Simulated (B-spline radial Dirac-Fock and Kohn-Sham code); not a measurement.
## Compton profile of Th⁸³⁺

System: the Th⁸³⁺ ion, configuration [He] 2s2 2p3.

Input file task.json (cfg lists n, l and occupation; rrms is the nuclear radius in fm):

```json
{"items": [{
  "Z": 90,
  "q": 83,
  "cfg": [[1, 0, 2], [2, 0, 2], [2, 1, 3]],
  "A": 232,
  "rrms": 5.7848,
  "do": ["scatter"],
  "s": [0.0, 0.07, 0.09, 0.1, 0.12, 0.15, 0.18, 0.21, 0.26, 0.31, 0.37, 0.44, 0.52, 0.63, 0.75, 0.89, 1.07, 1.28, 1.53, 1.83, 2.19, 2.62, 3.14],
  "pz": [0, 0.1, 0.14, 0.19, 0.27, 0.37, 0.51, 0.71, 0.99, 1.4, 1.9, 2.6, 3.7, 5.1, 7.0, 9.7, 14.0, 19.0, 26.0, 36.0, 50.0],
  "hv_scatter": [1000, 8047.8, 17479.3, 30000, 50000, 100000, 500000, 1000000]
}]}
```

Run with: `python xray_run.py task.json out`

Calculated with a radial atomic solver, using the impulse approximation on Dirac-Fock orbitals of the configuration average with a finite nucleus. pz is in atomic units of momentum; subshell profiles are per electron, for a selection of subshells; open shells are spread over both j values by their weights.

```csv
pz,J total,J 1s1/2,J 2s1/2,J 2p1/2,J 2p3/2
0,0.1113,0.00766,0.0266,0.0128,0.0150
1.4,0.1110,0.00766,0.0264,0.0128,0.0150
1.9,0.1107,0.00765,0.0263,0.0128,0.0150
2.6,0.1102,0.00765,0.0261,0.0128,0.0150
3.7,0.1091,0.00763,0.0255,0.0128,0.0150
5.1,0.1072,0.00760,0.0246,0.0128,0.0150
7,0.1037,0.00756,0.0230,0.0128,0.0149
9.7,0.09737,0.00746,0.0202,0.0127,0.0147
14,0.08493,0.00725,0.0151,0.0122,0.0140
19,0.06922,0.00693,0.00962,0.0113,0.0124
26,0.04948,0.00636,0.00432,0.00926,0.00942
36,0.03015,0.00544,0.00128,0.00605,0.00533
50,0.01655,0.00413,0.000684,0.00286,0.00202
```

J(0) = 0.1113. The 2s1/2 subshell gives the largest part, 48 %.

Mean momentum ⟨p⟩ by subshell (a.u.): 1s1/2 107, 2s1/2 39.3, 2p1/2 50.7, 2p3/2 41.7.
